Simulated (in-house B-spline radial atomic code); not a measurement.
A run on K (an excited or competing configuration) that did not converge. Method: scalar-relativistic (X2C) wB97X, spin-polarised, spherical fractional occupations, Fermi nucleus of rms radius 3.4349 fm; computed with a B-spline radial code for spherical atoms.

Command:
```bash
python run_scf.py task.json out
```
Settings (nuclear radius in fm, mass in u):
```
Z                19
configuration    [Ne] 3s2 3p5 4s1 5s1
hamiltonian      x2c
method           wb97x
spin_polarised   True
nucleus          fermi
rms_radius       3.4349
atomic_mass      38.96371
speed_of_light   137.035999084
```

First and last ten iterations of the last attempt (damped for 15 steps, keeping 80 % of the old Fock matrix, then DIIS):
```
 iter        energy (Eh)    residual
    1        -598.901164    2.73e-01
    2        -600.876050    1.10e-01
    3        -601.073726    7.79e-02
    4        -601.175549    5.48e-02
    5        -601.229130    3.98e-02
    6        -601.257705    2.92e-02
    7        -601.273154    2.14e-02
    8        -601.281556    1.58e-02
    9        -601.286118    1.20e-02
   10        -601.288655    9.10e-03
  111        -601.292730    3.67e-05
  112        -601.292730    6.68e-06
  113        -601.292730    8.54e-06
  114        -601.292730    9.13e-06
  115        -601.292730    9.09e-06
  116        -601.292730    3.43e-05
  117        -601.292730    3.62e-05
  118        -601.292730    3.58e-05
  119        -601.292730    3.06e-05
  120        -601.292730    4.19e-05
 not converged after 120 iterations
```

The smallest residual met was 6.7e-06; the threshold is about 2e-07. Over the last five steps the energy moves by less than 1e-08 hartree, but the orbitals didn't meet the threshold. Time taken, with all properties: 7.2 s on 1 thread of Arm Neoverse V2, with other jobs on the host.
